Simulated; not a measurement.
`[CH3][SnH]([F])[SiH3]` + HCl → `[CH3][SnH]([SiH3])[Cl]` + H–F at 400 K and 1 bar (ligand exchange at the Sn–F bond).

Program: an electronic-structure code. Geometries: PBE0-D4/def2-TZVP. ΔE: electronic, gas phase. CCSD(T)/CBS adds triple-zeta CCSD(T) − MP2 to the extrapolated MP2 energy (def2 sets, frozen cores). This one scheme is used for every species. Elements past krypton have def2 core potentials. For Sn outer-core shells are correlated without core-valence functions, which leaves a few kJ/mol of doubt a bond.

| species | CCSD(T)/CBS energy (Eh) | H − E (kJ/mol) | S (J/(mol·K)) |
| --- | --- | --- | --- |
| `[CH3][SnH]([F])[SiH3]` | -645.19223 | 220.4 | 428.0 |
| HCl | -460.38127 | 29.6 | 195.4 |
| `[CH3][SnH]([SiH3])[Cl]` | -1005.19396 | 219.8 | 438.7 |
| H–F | -100.39570 | 36.5 | 182.2 |

H − E and S are ideal-gas, rigid-rotor, harmonic terms from PBE0-D4/def2-TZVP, for one conformer and one mirror image of each species. 1 Eh = 2625.50 kJ/mol, R = 8.31446 J/(mol·K).

Question: By hand: ΔE, ΔH, ΔS and ΔG.

Answer: ΔE = (-1005.19396) + (-100.39570) − (-645.19223) − (-460.38127) = -0.01616 Eh = -42.4 kJ/mol. Δ(H − E) = 219.8 + 36.5 − 220.4 − 29.6 = 6.3, so ΔH = -36.1 kJ/mol. ΔS = 438.7 + 182.2 − 428.0 − 195.4 = -2.5 J/(mol·K). ΔG = -36.1 − 400 × (-2.5)/1000 = -35.1 kJ/mol.

Question: By hand: the equilibrium constant, and the temperature at which ΔG would vanish if ΔH and ΔS stayed fixed.

Answer: log₁₀ K = −ΔG/(RT ln 10) = 4.6. ΔG = 0 at ΔH/ΔS = 14440 K, far beyond where these terms or the molecules hold.

The number of gas molecules stays the same, so ΔS is small and ΔH decides. A doubt of 5 kJ/mol in ΔE shifts log₁₀ K by 0.7 here. Other conformers and mirror images would add mixing entropy, several J/(mol·K) or more a flexible species. These are equilibria of isolated gas molecules and say nothing of rates. Largest T1 diagnostic: 0.013 (customary marks: 0.02 for closed shells, 0.045 for open ones).

Wall times of runs on species here (2 to 11 atoms): PBE0-D4/def2-TZVP relaxation (4 runs), 0.65 to 41 s each; PBE0-D4/def2-TZVP vibrational analysis (4 runs), 1.2 s to 3 min each. They ran on 2 to 4 threads of AMD EPYC 7B13 (where recorded). Some hosts were shared, and the program was a development build.
